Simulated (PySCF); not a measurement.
CH, charge +1, singlet, at a GFN2-xTB geometry (a state made from the parent by changing its charge); B3LYP/def2-SVP in PySCF.

The PySCF input:
```python
from pyscf import gto, scf, dft

mol = gto.Mole()
mol.atom = '''
    C    -0.000000   -0.000000   -0.171462
    H     0.000000    0.000000    1.028772
'''
mol.basis = 'def2-svp'
mol.charge = 1
mol.spin = 0
mol.verbose = 4
mol.build()

mf = dft.RKS(mol)
mf.xc = 'b3lyp'
mf.kernel()
```

It wrote (shortened):

```
PySCF version 2.14.0

[INPUT] verbose = 4
[INPUT] num. atoms = 2
[INPUT] num. electrons = 6
[INPUT] charge = 1
[INPUT] spin (= nelec alpha-beta = 2S) = 0
[INPUT] symmetry False subgroup None
[INPUT] Mole.unit = angstrom
[INPUT] Symbol           X                Y                Z      unit          X                Y                Z       unit  Magmom
[INPUT]  1 C      0.000000000000   0.000000000000  -0.171462000000 AA    0.000000000000   0.000000000000  -0.324016220770 Bohr   0.0
[INPUT]  2 H      0.000000000000   0.000000000000   1.028772000000 AA    0.000000000000   0.000000000000   1.944097324621 Bohr   0.0

nuclear repulsion = 2.64537020740956
number of shells = 9
number of NR pGTOs = 31
number of NR cGTOs = 19
basis = def2-svp
ecp = {}

******** <class 'pyscf.dft.rks.RKS'> ********
method = RKS
initial guess = minao
damping factor = 0
level_shift factor = 0
DIIS = <class 'pyscf.scf.diis.CDIIS'>
diis_start_cycle = 1
diis_space = 8
diis_damp = 0
SCF conv_tol = 1e-09
SCF conv_tol_grad = None
SCF max_cycles = 50
direct_scf = True
direct_scf_tol = 1e-13
XC library pyscf.dft.libxc version 7.1.2
    S. Lehtola, C. Steigemann, M. J. T. Oliveira, and M. A. L. Marques,  SoftwareX 7, 1–5 (2018)
XC functionals = b3lyp
    P. J. Stephens, F. J. Devlin, C. F. Chabalowski, and M. J. Frisch,  J. Phys. Chem. 98, 11623 (1994)
radial grids:
    Treutler-Ahlrichs [JCP 102, 346 (1995); DOI:10.1063/1.469408] (M4) radial grids

becke partition: Becke, JCP 88, 2547 (1988); DOI:10.1063/1.454033
pruning grids: <function nwchem_prune>
grids dens level: 3
symmetrized grids: False
atomic radii adjust function: <function treutler_atomic_radii_adjust>
small_rho_cutoff = 0
Set gradient conv threshold to 3.16228e-05
Initial guess from minao.
tot grids = 23928
init E= -38.2840814211328
  HOMO = -0.280702043447217  LUMO = -0.150055993866467  gap/eV = 3.55506
cycle= 1 E= -37.9785719850988  delta_E= 0.306  |g|= 0.398  |ddm|= 1.24
  HOMO = -0.813812904955652  LUMO = -0.662347824660278  gap/eV = 4.12157
cycle= 2 E= -38.0256673269097  delta_E= -0.0471  |g|= 0.215  |ddm|= 1.01
  HOMO = -0.717840328253788  LUMO = -0.548896646663826  gap/eV = 4.59719
cycle= 3 E= -38.0432398025996  delta_E= -0.0176  |g|= 0.0128  |ddm|= 0.362
  HOMO = -0.71656202772323  LUMO = -0.546218575858284  gap/eV = 4.63528
cycle= 4 E= -38.0433013235472  delta_E= -6.15e-05  |g|= 0.00152  |ddm|= 0.0238
  HOMO = -0.716121962290446  LUMO = -0.545749032141569  gap/eV = 4.63608
cycle= 5 E= -38.043302114843  delta_E= -7.91e-07  |g|= 2.97e-05  |ddm|= 0.00223
  HOMO = -0.716145273646184  LUMO = -0.545764511745005  gap/eV = 4.63630
cycle= 6 E= -38.0433021153471  delta_E= -5.04e-10  |g|= 2.38e-06  |ddm|= 8.41e-05
  HOMO = -0.716144044131486  LUMO = -0.545763940467825  gap/eV = 4.63628
Extra cycle  E= -38.0433021153489  delta_E= -1.8e-12  |g|= 3.79e-07  |ddm|= 4.98e-06
converged SCF energy = -38.0433021153489
```
